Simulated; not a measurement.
Species: At IV. Configuration: [Hg] 6p2.

All-electron calculation, scalar-relativistic Kohn-Sham, TASK exchange with Perdew-Wang LDA correlation, spin-unpolarised, spherical densities, finite nucleus; meta-GGA in the generalised Kohn-Sham scheme; Fermi nuclear charge, rms radius 5.5391 fm. Program: a radial shooting solver on a logarithmic mesh with Libxc functionals.

Energy parts (eV):
total: -622007.30
kinetic: 710110.08
electron-nucleus: -1555787.77
Hartree: 234760.71
exchange-correlation: -11090.33

Orbitals (lengths in bohr, moments of r in powers of bohr):
orbital  occ.  eigenvalue (eV)      <r^2>   <1/r>
1s          2        -96012.17  0.0003256   107.2
2s          2        -17473.00   0.004916   25.22
2p          6        -14870.63   0.004241   21.85
3s          2        -4301.602    0.03155   9.344
3p          6        -3561.018    0.03298   8.375
3d         10        -2836.339    0.02736   7.830
4s          2        -1044.983     0.1493   4.041
4p          6        -801.2487     0.1717   3.615
4d         10        -528.1741     0.1907   3.257
4f         14        -228.7378     0.2072   2.884
5s          2        -222.8707     0.7014   1.742
5p          6        -151.7225     0.9061   1.500
5d         10         -71.5337      1.423   1.183
6s          2         -48.9616      3.834  0.7046
6p          2         -32.3475      5.468  0.5814

The highest occupied level is 6p at -32.348 eV. The density falls to 0.001 e/bohr^3 at r = 3.72 bohr.

The run behind this took 0.12 s (wall time) on one thread (processor not recorded).
